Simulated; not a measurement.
Neutral tin, configuration [Kr] 4d9 5s2 5p2 6s1 (not the ground configuration).

All-electron calculation, scalar-relativistic Kohn-Sham, PW91, spin-polarised, spherical densities, point nucleus; open shells are filled with parallel spins first (spin-orbit coupling, left out, can overturn this in heavy ions). Program: a radial shooting solver on a logarithmic mesh with Libxc functionals.

Energy parts (hartree):
total: -6177.07289
kinetic: 6449.52022
electron-nucleus: -14918.16052
Hartree: 2456.76062
exchange-correlation: -165.19320

Orbitals (lengths in bohr, moments of r in powers of bohr; <r^-3> diverges for s and p1/2):
| orbital | occ. | eigenvalue (hartree) | <r^2> | <r^-3> | <r> |
|---|---|---|---|---|---|
| 1s up | 1 | -1066.810 | 0.001143 | - | 0.02905 |
| 1s down | 1 | -1066.808 | 0.001143 | - | 0.02905 |
| 2s up | 1 | -161.4322 | 0.01857 | - | 0.1255 |
| 2s down | 1 | -161.4216 | 0.01857 | - | 0.1255 |
| 2p up | 3 | -144.9725 | 0.01466 | 4698 | 0.1096 |
| 2p down | 3 | -144.9634 | 0.01466 | 4698 | 0.1096 |
| 3s up | 1 | -31.49546 | 0.1317 | - | 0.3394 |
| 3s down | 1 | -31.48879 | 0.1316 | - | 0.3393 |
| 3p up | 3 | -26.11784 | 0.1323 | 870.1 | 0.3377 |
| 3p down | 3 | -26.11028 | 0.1323 | 870.0 | 0.3377 |
| 3d up | 5 | -17.83898 | 0.1174 | 119.7 | 0.3145 |
| 3d down | 5 | -17.82852 | 0.1174 | 119.7 | 0.3145 |
| 4s up | 1 | -5.33204 | 0.7508 | - | 0.8148 |
| 4s down | 1 | -5.29444 | 0.7503 | - | 0.8146 |
| 4p up | 3 | -3.69666 | 0.8822 | 159.3 | 0.8791 |
| 4p down | 3 | -3.65853 | 0.8812 | 159.5 | 0.8787 |
| 4d up | 5 | -1.31900 | 1.347 | 15.34 | 1.068 |
| 4d down | 4 | -1.27850 | 1.336 | 15.42 | 1.064 |
| 5s up | 1 | -0.60501 | 5.545 | - | 2.214 |
| 5s down | 1 | -0.54259 | 5.562 | - | 2.213 |
| 5p up | 2 | -0.30218 | 8.680 | 13.93 | 2.751 |
| 5p down | 0 | -0.24060 | 9.095 | 13.58 | 2.809 |
| 5d up | 0 | -0.02562 | 57.41 | 0.2402 | 6.872 |
| 6s up | 1 | -0.07285 | 48.72 | - | 6.566 |
| 6p up | 0 | -0.03152 | 91.33 | 1.150 | 8.972 |

The highest occupied level is 6s up at -1.982 eV. The configuration is held as typed, so some empty levels lie below it. The density falls to 0.001 e/bohr^3 at r = 4.85 bohr. Spin moment in Bohr magnetons: 4.

Cost: the run behind this took 0.27 s (wall time) on one thread (processor not recorded).
